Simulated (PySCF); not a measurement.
## How methods differ on the ionisation energy of Ra⁵⁶⁺

Ra⁵⁶⁺ [Ar] 3d10 4s2 4p2 [4p1/2^2, M_J = 0] → Ra⁵⁷⁺ [Ar] 3d10 4s2 4p1 [4p1/2^1, M_J = 1/2], as a difference of total energies. Calculation: PySCF 2.14, in an even-tempered Gaussian basis (16 s from 9.2 bohr⁻², ratio 2.8; 14 p from 12 bohr⁻², ratio 2.8; 8 d from 21 bohr⁻², ratio 2.8; 4 f from 50 bohr⁻², ratio 3); the two-component X2C-1e Hamiltonian. Correlated levels: [Ne] frozen; the 78 highest virtual spinors dropped. "Screened" scales the spin-orbit matrix elements by Boettger's factors to mimic the two-electron term; Breit and QED terms are absent.

| method | ionisation energy (eV) |
| --- | --- |
| GHF (spin-free) | 3505.5 |
| GMP2 (spin-free) | 3506.6 |
| GHF (screened spin-orbit) | 3672.6 |
| GMP2 (screened spin-orbit) | 3674.2 |

Breit and QED terms and the two-electron picture change are absent.

The spin-free rows relax to the high-spin LS determinant and lack the spin-orbit shift.

The labels give the starting determinants; with spin-orbit coupling the two ends relaxed to ⟨J²⟩ = 0.00, ⟨L²⟩ = 1.42, ⟨S²⟩ = 1.42 and ⟨J²⟩ = 0.75, ⟨L²⟩ = 2.12, ⟨S²⟩ = 0.86.

For comparison: 3682 ± 5 eV (theoretical estimate listed by NIST; NIST Atomic Spectra Database, ionization energies).
